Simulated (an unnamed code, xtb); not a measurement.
Final energies of Ge(OEt)4 (drawn as CC[O][Ge]([O]CC)([O]CC)[O]CC), multiplicity 1 in kcal/mol relative to the start "torsions set: C1-C2-O3-Ge4 = -60 deg, C2-O3-Ge4-O5 = 180 deg", each level at its own relaxed geometry (xtb for GFN2-xTB, else the unnamed code in def2-SVP; the unnamed code runs restricted). These are local relaxations, not a global search.

PBE started from a stationary point reached with GFN2-xTB; PBE0 started from a stationary point reached with GFN2-xTB, and so inherits that basin.

The structure taken as zero, at PBE0/def2-SVP:

```xyz
33

C      2.9116    -1.7094     0.3608
C      1.4972    -2.2507     0.3506
O      0.6153    -1.4363    -0.4031
Ge    -0.1318     0.0047     0.2717
O     -1.4920     0.4190    -0.7595
C     -2.3578    -0.5542    -1.3165
C     -1.8622    -1.0538    -2.6564
O     -0.5352    -0.4090     1.9296
C     -0.9282     0.5695     2.8751
C     -2.4049     0.8931     2.7803
O      0.8705     1.4450     0.3488
C      1.0542     2.3057    -0.7609
C      2.1210     1.8010    -1.7102
H      2.9565    -0.7247     0.8522
H      3.2911    -1.5941    -0.6659
H      3.5834    -2.3924     0.9037
H      1.1233    -2.3687     1.3829
H      1.4755    -3.2481    -0.1195
H     -3.3427    -0.0695    -1.4277
H     -2.4997    -1.4036    -0.6227
H     -0.8964    -1.5679    -2.5402
H     -1.7308    -0.2139    -3.3558
H     -2.5833    -1.7598    -3.0975
H     -0.6925     0.1548     3.8696
H     -0.3238     1.4866     2.7551
H     -2.6511     1.3320     1.8007
H     -2.6960     1.6127     3.5614
H     -3.0089    -0.0183     2.9069
H      0.1003     2.4501    -1.2984
H      1.3468     3.2857    -0.3482
H      2.2797     2.5182    -2.5307
H      1.8337     0.8345    -2.1537
H      3.0768     1.6615    -1.1827
```
Charge 0, spin multiplicity 1.

Some of these ends are very flat (a mode under 20 cm⁻¹), so their symmetry is not resolved and earns no star.

```tsv
start	ends at PBE0 as	GFN2-xTB	PBE	PBE0
reference geometry (rough xTB geometry)	same bonds (C1); against the zero: another conformation or arrangement	0.9	0.1	0.1
torsions set: C1-C2-O3-Ge4 = -60 deg, C2-O3-Ge4-O5 = 180 deg	same bonds (C1)	0.0	0.0	0.0
```
